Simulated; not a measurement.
Molecule: sum formula H₃OBr (charge 0, singlet). SMILES: Br.O
Geometry from a B3LYP-D3(BJ)/def2-TZVP optimisation:
```xyz
5

Br     0.4565     0.1202     0.6056
H     -0.4540    -0.0354    -0.5094
O     -1.5616    -0.3349    -1.9876
H     -1.9548    -1.2148    -1.9690
H     -1.0751    -0.2783    -2.8179
```
Charge 0, spin multiplicity 1.

Wanted: vertical ionisation energy (to the doublet state of charge +1; each state is the SCF solution reached for its spin), in eV. Correlated levels leave the core frozen unless marked. Open shells are spin-unrestricted. No spin-orbit coupling. The frozen core is the preceding noble-gas configuration, with the filled d and f shells of earlier blocks. Non-relativistic. CBS(X,Y): correlation extrapolated as X^-3; Hartree-Fock from the larger set. The bracket is a focal-point correction in the basis named.

RI-MP2/CBS(aug-cc-pVTZ,aug-cc-pVQZ)+[CCSD(T)-MP2]/aug-cc-pVTZ gives 11.03 eV.

Task: Another calculation gave 10.94 eV. Which level was it?
A. wB97X-V/def2-TZVPD
B. PBE/def2-TZVPD
C. SVWN5/def2-TZVPD

Result: A, wB97X-V/def2-TZVPD. The others give 10.79 (SVWN5), 10.56 (PBE) eV.
